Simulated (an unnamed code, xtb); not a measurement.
## Isomers of C5H6Br2 in order of energy

9 gas-phase structures of C5H6Br2, from a drawn sample of its isomers (lower ones may exist). Each was relaxed with GFN2-xTB; where two conformers were screened, the lower at r2SCAN-D4/def2-SVP is listed:

A. `C=C/C=C(\Br)CBr`, a singlet
B. `C=C(C)/C(Br)=C/Br`, a singlet
C. `BrC1(Br)C=CCC1`, a singlet
D. `Br/C=C\C/C=C/Br`, a singlet
E. `BrCC1=C[C@H](Br)C1`, a singlet
F. `C=C(Br)CC(=C)Br`, a singlet
G. `Br/C=C1/CC[C@@H]1Br`, a singlet
H. `BrC1=C(Br)CCC1`, a singlet
I. `Br[C@@H]1[C@@H]2C[C@@H](Br)[C@H]12`, a singlet

Question: Estimate their order in r2SCAN-D4/def2-SVP energy at these geometries, lowest first.

Answer: Calculated order at r2SCAN-D4/def2-SVP: H (0.0), C (9.8), A (68.6), B (85.2), F (91.4), G (93.8), E (95.6), D (98.8), I (116.5) kJ/mol. Less than 1 kcal/mol parts F and G; G and E; E and D, so the order within those pairs means little.

Energies above the lowest of each column, in kJ/mol; the last columns are at PBE0-D3(BJ)/def2-SVP geometries and were run for some of them only (a dash: not run or not comparable):

| structure | GFN2-xTB | HF/STO-3G | r2SCAN-D4/def2-SVP | PBE0-D3(BJ)/def2-SVP | CCSD(T)/def2-SVP + ΔMP2/def2-TZVPP |
| --- | --- | --- | --- | --- | --- |
| H | 0.0 | 0.0 | 0.0 | 0.0 | 0.0 |
| C | 22.9 | 58.0 | 9.8 | 12.7 | 7.2 |
| A | 117.2 | 218.8 | 68.6 | 81.8 | 61.0 |
| B | 111.3 | 207.7 | 85.2 | – | – |
| F | 122.7 | 226.0 | 91.4 | – | – |
| G | 72.7 | 127.6 | 93.8 | – | – |
| E | 98.9 | 160.7 | 95.6 | – | – |
| D | 124.3 | 214.5 | 98.8 | – | – |
| I | 86.3 | 150.6 | 116.5 | – | – |

Every level run on H puts it lowest or level with the lowest. Flexible structures stand in one conformer each, not always the lowest. Frequencies (GFN2-xTB) were run for A, C, H alone. ΔMP2 is the change of the MP2 energy from the smaller to the larger basis.

Over these structures GFN2-xTB departs from r2SCAN-D4/def2-SVP by 20.2 kJ/mol on average once a common shift is removed. The r2SCAN-D4/def2-SVP energy: about 3.3 s on a shared host (unnamed code).

Hardware used for the timed runs behind this: 4 threads of Arm Neoverse V1. The machines were shared, and the unnamed code was a development build.
